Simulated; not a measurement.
Start from `BB[SiH2]C` and change one atom or group to get `BB[SiH3]`.

PBE0-D4/def2-TZVP geometries, multiplicity 1. Each molecule was computed in one conformer, which needn't be the lowest.

```csv
property,`BB[SiH2]C`
LUMO energy (B3LYP/def2-TZVPP) / eV,-2.20
HOMO–LUMO gap (B3LYP/def2-TZVPP) / eV,5.30
zero-point energy (PBE0-D4/def2-TZVP) / kJ/mol,222.8
size of the dipole moment (PBE/def2-TZVPP) / D,1.15
LUMO energy (PBE/def2-TZVPP) / eV,-2.98
HOMO–LUMO gap (PBE/def2-TZVPP) / eV,3.53
```

(1) Give the same properties after the change, and the shifts. (Best estimate.)

Answers

(1) The calculation gave: 
| property | `BB[SiH3]` | shift |
| --- | --- | --- |
| LUMO energy (B3LYP/def2-TZVPP) / eV | -2.35 | -0.15 |
| HOMO–LUMO gap (B3LYP/def2-TZVPP) / eV | 5.47 | 0.17 |
| zero-point energy (PBE0-D4/def2-TZVP) / kJ/mol | 145.5 | -77.3 |
| size of the dipole moment (PBE/def2-TZVPP) / D | 0.27 | -0.88 |
| LUMO energy (PBE/def2-TZVPP) / eV | -3.14 | -0.16 |
| HOMO–LUMO gap (PBE/def2-TZVPP) / eV | 3.68 | 0.15 |

With PBE0 the HOMO falls by 0.33 eV and the LUMO falls by 0.15 eV, so the gap widens by about 0.18 eV. PBE moves the HOMO by -0.32 eV and ωB97M-V by -0.34 eV. The zero-point energy changes by -77.3 kJ/mol with -9 modes. Dipoles are sizes alone; their direction can turn.

B3LYP here is the variant with VWN-RPA as its local correlation; programs differ in this.

Wall times of runs on species here (9 to 12 atoms): PBE0-D4/def2-TZVPP single point (2 runs), 1.6 to 4.3 s each; B97M-V/def2-TZVPP single point (2 runs), 4.1 to 15 s each; PBE0-D4/def2-TZVP relaxation (2 runs), 17 s to 1.8 min each; PBE0-D4/def2-TZVP vibrational analysis (2 runs), 47 s to 3.5 min each. They ran on 2 threads of Arm Neoverse V1 or Intel Xeon Platinum 8581C. The hosts were shared, so the times are rough. The program was a development build.
